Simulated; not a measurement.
Gas-phase electronic energies from the program, PBE0-D4/def2-TZVP geometries. CCSD(T)/CBS is the MP2 limit (def2-TZVPP, def2-QZVPP) plus CCSD(T) − MP2 in def2-TZVPP, frozen cores. This one scheme is used for every species. Functionals use def2-TZVPP. One conformer a species, not always the lowest.

`C#CO[SiH2]F` + `N[SiH](O)F` → `O[SiH](F)N[SiH2]F` + `C#CO`  (ligand exchange at the Si–O bond)

```csv
level,ΔE (kJ/mol),difference from CCSD(T)/CBS
B97M-V,31.5,1.2
BLYP,34.6,4.3
r2SCAN0,30.8,0.5
HF/def2-SVP,24.3,-6.0
HF/def2-TZVPP,38.8,8.5
MP2/def2-TZVPP,32.1,1.8
SCS-MP2/def2-TZVPP,33.7,3.4
CCSD/def2-TZVPP,31.3,1.0
HF/def2-QZVPP,39.5,9.2
MP2/CBS(def2),32.3,2.0
CCSD(T)/CBS,30.3,0
```

Largest T1 diagnostic among the species: 0.013.

At CCSD(T), def2-SVP lies −11.2 kJ/mol from the extrapolated value and def2-TZVPP −0.2 kJ/mol. Leaving LDA and LC-ωPBE aside and taking each functional with its dispersion term where it has one, the values, not all of them listed here, spread over 9.8 kJ/mol, from revPBE-D4 to B2PLYP. The D4 term adds −3.4 kJ/mol with B3LYP and −2.0 kJ/mol with PBE0; it sums over pairs of atoms, weighted by their polarisabilities, and B3LYP, whose exchange is more repulsive, gets the larger term.

B3LYP here is the variant with VWN-RPA as its local correlation; programs differ in this.

CCSD(T)/CBS has its own doubt, a few kJ/mol and more with outer-core shells, so smaller differences from it don't rank the levels.

Wall-clock times of runs on species here (5 to 11 atoms): PBE-D4/def2-TZVPP single point (4 runs), 0.5 to 14 s each on 2 to 4 threads, plus one NVIDIA H100 GPU for one of the runs; PBE0-D4/def2-TZVP vibrational analysis (3 runs), 10 s to 4.3 min each on 2 to 4 threads. They ran on various AMD EPYC, Arm Neoverse and Intel Xeon processors. The hosts and some GPUs were shared, so the times are rough. The program was a development build.
